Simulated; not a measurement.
Cost and result up the ladder for cis-Ru(CN)2(CO)4 (RuC6N2O4) (13 atoms). Total charge 0; singlet. Geometry: PBE-D4/def2-SVP.

Cartesian coordinates in Å:
```
Ru 0.082 0.135 0.041
C -1.866 -0.511 0.175
N -2.987 -0.851 0.265
C 1.968 0.638 -0.142
O 3.079 0.908 -0.260
C 0.549 -1.665 -0.835
N 0.848 -2.684 -1.339
C -0.487 1.811 0.885
O -0.845 2.784 1.381
C 0.339 -0.813 1.740
O 0.450 -1.424 2.702
C -0.405 0.704 -1.773
O -0.725 0.969 -2.840
```

Hardware A = 2 threads of AMD EPYC 7R13 on a shared host and a share (18 GiB) of an NVIDIA H100 80GB HBM3; B = 2 threads of AMD EPYC 7R13 on a shared host. Times are rough, and most runs start from the orbitals of an earlier one. CAM-B3LYP-D4/def2-TZVP serves as the yardstick here, not as an exact answer. Differences are given only for rows in sets of like size (and for xTB, whose basis is part of the method), since another set adds its own error. Binding counts from free atoms at the same level (Ru quintet, C triplet, N quartet, O triplet; other spins of the atoms weren't run), without zero-point energy or a counterpoise term.

In the def2 sets Ru takes a core potential; there is no spin–orbit coupling. Correlated methods freeze 12 core orbitals; core or outer-core shells of Ru are correlated, in sets that lack core-valence functions. The rows differ in basis, and correlated rows in double-zeta sets carry the largest basis error. Single mean-field runs in def2-TZVP are fitted with def2-universal-jkfit.

Correlated methods converge slowly with the basis, most of all in double-zeta sets.

```csv
level,functions,wall time,binding energy per atom (eV),difference from CAM-B3LYP-D4/def2-TZVP (eV),remarks
revPBE-D4/def2-TZVP [A],412,2.7 s,6.00,0.22,–
BLYP-D4/def2-TZVP [A],412,2.8 s,6.00,0.22,–
MP2/def2-TZVP [A],412,3.3 s,6.11,0.33,test for broken spin undecided
PBE-D4/def2-TZVP [A],412,3.4 s,6.24,0.45,–
PBE0-D4/def2-TZVP (with forces) [A],412,3.6 s,5.84,0.05,–
r2SCAN-D4/def2-TZVP [A],412,3.6 s,5.87,0.09,–
CAM-B3LYP-D4/def2-TZVP (with forces) [A],412,4.3 s,5.78,0.00,–
RPA@PBE/def2-TZVP [A],412,4.3 s,5.41,-0.37,test for broken spin undecided
CCSD(T)/def2-SVP [A],199,5 s,5.59,–,test for broken spin undecided
PBE-D4/def2-SVP [B],199,5.5 s,6.32,–,–
PBE0-D4/def2-SVP [B],199,9 s,5.91,–,–
```
